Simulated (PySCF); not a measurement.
C5H13PS2.
SMILES with atom numbers: `[CH3:1][CH2:2][CH2:3][P@H:4](=[S:5])[CH2:6][S:7][CH3:8]` (hydrogens: H9, H10, H11 on C1; H12, H13 on C2; H14, H15 on C3; H16 on P4; H17, H18 on C6; H19, H20, H21 on C8)

The same species was optimised twice, with GFN2-xTB and with PBE0-D3(BJ)/def2-SVP (PySCF), and the same property calculations (PySCF, gas phase) were run on both structures.

| coordinate | GFN2-xTB | PBE0-D3(BJ)/def2-SVP | change |
| --- | --- | --- | --- |
| P4=S5 (Å) | 1.930 | 1.947 | +0.017 |
| C6–S7 (Å) | 1.821 | 1.808 | -0.013 |
| P4–C6 (Å) | 1.846 | 1.838 | -0.008 |
| C3–P4 (Å) | 1.837 | 1.829 | -0.008 |
| S7–C8 (Å) | 1.813 | 1.805 | -0.008 |
| C1–C2 (Å) | 1.521 | 1.521 | 0.000 |
| C2–C3 (Å) | 1.524 | 1.524 | 0.000 |
| P4–C6–S7 (°) | 112.4 | 115.1 | +2.7 |
| C1–C2–C3 (°) | 111.5 | 114.1 | +2.6 |
| C2–C3–P4 (°) | 111.2 | 113.5 | +2.3 |
| C6–S7–C8 (°) | 98.5 | 100.4 | +1.9 |
| C3–P4–C6 (°) | 103.1 | 104.5 | +1.4 |
| C3–P4–S5 (°) | 117.3 | 116.1 | -1.2 |
| S5–P4–C6 (°) | 114.5 | 114.3 | -0.2 |
| C1–C2–C3–P4 (°) | -60 | -61 | -1 |
| C2–C3–P4–S5 (°) | -49 | -49 | 0 |
| C3–P4–C6–S7 (°) | -70 | -60 | +10 |
| P4–C6–S7–C8 (°) | -88 | -82 | +6 |

Rotational constants: A = 1575, B = 699.6, C = 568.5 MHz (GFN2-xTB) against A = 1523, B = 697.0, C = 559.8 MHz (PBE0-D3(BJ)/def2-SVP). Point groups within 0.08 Å: C1 and C1.

On the GFN2-xTB structure: HOMO (eV) -6.45 [PBE0/pcSseg-1]; LUMO (eV) 0.48 [PBE0/pcSseg-1]; dipole (D) 3.35 [PBE0/pcSseg-1]; GIAO shielding of C1 (ppm) 171.7 [PBE0/pcSseg-1]; GIAO shielding of C2 (ppm) 168.0 [PBE0/pcSseg-1]; GIAO shielding of C3 (ppm) 152.2 [PBE0/pcSseg-1]; GIAO shielding of P4 (ppm) 313.5 [PBE0/pcSseg-1]; GIAO shielding of S5 (ppm) 764.3 [PBE0/pcSseg-1]; GIAO shielding of C6 (ppm) 144.1 [PBE0/pcSseg-1]; GIAO shielding of S7 (ppm) 566.0 [PBE0/pcSseg-1]; GIAO shielding of C8 (ppm) 164.2 [PBE0/pcSseg-1].

Problem. What do these properties become on the PBE0-D3(BJ)/def2-SVP structure?

Solution. 
| property | level | on GFN2-xTB | on PBE0-D3(BJ)/def2-SVP | change |
| --- | --- | --- | --- | --- |
| HOMO (eV) | PBE0/pcSseg-1 | -6.45 | -6.42 | +0.03 |
| LUMO (eV) | PBE0/pcSseg-1 | 0.48 | 0.34 | -0.14 |
| dipole (D) | PBE0/pcSseg-1 | 3.35 | 3.77 | +0.42 |
| energy, GFN2-xTB geometry as zero (kcal/mol) | PBE0/pcSseg-1 | 0.0 | -1.7 | -1.7 |
| GIAO shielding of C1 (ppm) | PBE0/pcSseg-1 | 171.7 | 171.0 | -0.7 |
| GIAO shielding of C2 (ppm) | PBE0/pcSseg-1 | 168.0 | 167.1 | -0.9 |
| GIAO shielding of C3 (ppm) | PBE0/pcSseg-1 | 152.2 | 152.4 | +0.2 |
| GIAO shielding of P4 (ppm) | PBE0/pcSseg-1 | 313.5 | 322.8 | +9.3 |
| GIAO shielding of S5 (ppm) | PBE0/pcSseg-1 | 764.3 | 769.7 | +5.4 |
| GIAO shielding of C6 (ppm) | PBE0/pcSseg-1 | 144.1 | 144.3 | +0.2 |
| GIAO shielding of S7 (ppm) | PBE0/pcSseg-1 | 566.0 | 575.0 | +9.0 |
| GIAO shielding of C8 (ppm) | PBE0/pcSseg-1 | 164.2 | 163.8 | -0.4 |

The heavy atoms differ by 0.143 Å rms after alignment. Among bonds between heavy atoms P4=S5 changes most (+0.017 Å). Changes are differences of the printed values. Neither structure is proved a minimum here.

Conformer computed: `[CH3:1][CH2:2][CH2:3][P@H:4](=[S:5])[CH2:6][S:7][CH3:8]`: C1–C2–C3–P4 -61°, C2–C3–P4–S5 -49°, C3–P4–C6–S7 -60°, P4–C6–S7–C8 -82°.

Wall times with 21 atoms in the input: PBE0/pcSseg-1 NMR shielding (2 runs), 42 to 46 s each; PBE0-D3(BJ)/def2-SVP geometry optimisation, 2.2 min. They ran on one thread of Arm Neoverse V2 or Intel Xeon Platinum 8488C. This isn't a like-for-like benchmark. The hosts were shared with other jobs.
